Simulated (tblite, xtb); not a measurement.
BO, charge +1, singlet, at a GFN2-xTB geometry (a state made from the parent by changing its charge). Base run: GFN1-xTB (xtb).

Here is a job for xtb.
```
$ xtb mol.xyz --gfn 1 --chrg 1 --json

# file mol.xyz
2

B     -0.00000000    -0.00000000    -0.70456544
O      0.00000000     0.00000000     0.44035340
```

Programs used: tblite, xtb; a row that names a program was run with it.

Each row names what was changed in the base input (with any setting that the change needs).

```
change                                                      ΔE vs base (kJ/mol)  HOMO-LUMO gap (eV)  G_solv (kcal/mol)  SCF cycles
----------------------------------------------------------  -------------------  ------------------  -----------------  ----------
base                                                                       0.00                4.59                  -           9
file = coord                                                               0.00                4.59                  -           9
program = tblite; method = gfn1; option = --spin-polarized                 0.00                   -                  -           -
program = tblite; method = gfn1; option = (--guess, eeq)                   0.00                   -                  -           -
etemp = 10000                                                             -32.9                4.78                  -           9
alpb = ch2cl2                                                            -242.9                4.59             -58.05           9
acc = 0.0001                                                               0.00                4.59                  -          11
etemp = 5000                                                              -1.18                4.60                  -           9
acc = 30                                                                   0.00                4.59                  -           8
alpb = acetonitrile                                                      -248.5                4.59             -59.40           9
alpb = acetone                                                           -207.5                4.61             -49.61           9
```

ALPB and GBSA are two models with their own fitted parameters for each solvent, which aren't always the measured dielectric constant.
